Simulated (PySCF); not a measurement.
# From orbital energies to excitation energies

Species: C4H9NO2.
Atom-mapped SMILES: `[CH3:1][C:2]([CH3:3])([CH3:4])[N+:5](=[O:6])[O-:7]` (hydrogens: H8, H9, H10 on C1; H11, H12, H13 on C3; H14, H15, H16 on C4)

Theory: TDDFT B3LYP/def2-SVPD, vertical, gas phase, core orbitals frozen in the response in PySCF. Isolated species at its PBE0-D3(BJ)/def2-SVP geometry, gas phase. Torsions of this conformer, `[CH3:1][C:2]([CH3:3])([CH3:4])[N+:5](=[O:6])[O-:7]`: C1–C2–N5–O6 120°.

Orbital energies (eV): HOMO-3 -10.04, HOMO-2 -8.92, HOMO-1 -8.48, HOMO -8.34, LUMO -2.06, LUMO+1 0.16, LUMO+2 1.17.

Q: Among the lowest singlets, which states do these configurations lead, and at what energies: HOMO→LUMO+1, HOMO-1→LUMO, HOMO-1→LUMO+1, HOMO-3→LUMO, HOMO→LUMO?

A: 

```
state  leading configuration  weight  Δε (eV)  E (eV)  E − Δε (eV)       f  other configurations
   S1              HOMO→LUMO    0.99     6.28    4.32        -1.96  0.0001                     –
   S2            HOMO-1→LUMO    0.99     6.43    4.58        -1.85  0.0001                     –
   S3            HOMO-3→LUMO    0.97     7.98    6.88        -1.10  0.0042                     –
   S7            HOMO→LUMO+1    0.97     8.49    7.72        -0.77  0.0076                     –
   S8          HOMO-1→LUMO+1    0.98     8.64    7.86        -0.78  0.0012                     –
```

E − Δε runs from -1.96 to -0.77 eV. Among themselves, these states come in the order of their orbital differences. Δε is the difference of the two orbital energies.

H and L stand for HOMO and LUMO. The other states: S4 6.89 eV, f 0.049, H-4→L (49%), H-2→L (45%); S5 7.15 eV, f 0.095, H-4→L (49%), H-2→L (45%); S6 7.58 eV, f 0.0021, H-5→L (99%); S9 8.24 eV, f 0.0001, H-7→L (97%); S10 8.27 eV, f 0.031, H-6→L (97%).

Q: Pair triplets and singlets of the same leading configuration (75% or more in both) and give the splittings.

A: 

```csv
configuration,triplet,E(T) (eV),singlet,E(S) (eV),E(S) − E(T) (eV)
HOMO→LUMO,T1,3.78,S1,4.32,+0.54
HOMO-1→LUMO,T3,4.05,S2,4.58,+0.53
```

The 4 triplets are Tamm–Dancoff values, the singlets full response.

Summed over the main configurations (up to three a state, each over 8%) of all 10 singlets, the electron leaves HOMO-1 with weight 1.97, HOMO with weight 1.97, HOMO-5 with weight 0.99 and HOMO-4 with weight 0.98.

All these states lie below the vertical ionisation energy of 10.84 eV (ΔSCF).

Run time: the TDDFT B3LYP/def2-SVPD run behind this (16 atoms in its input) took 3.3 min on one thread of Intel Xeon 6975P-C, with a peak memory of 1.1 GiB. The host was shared, so the time is rough.
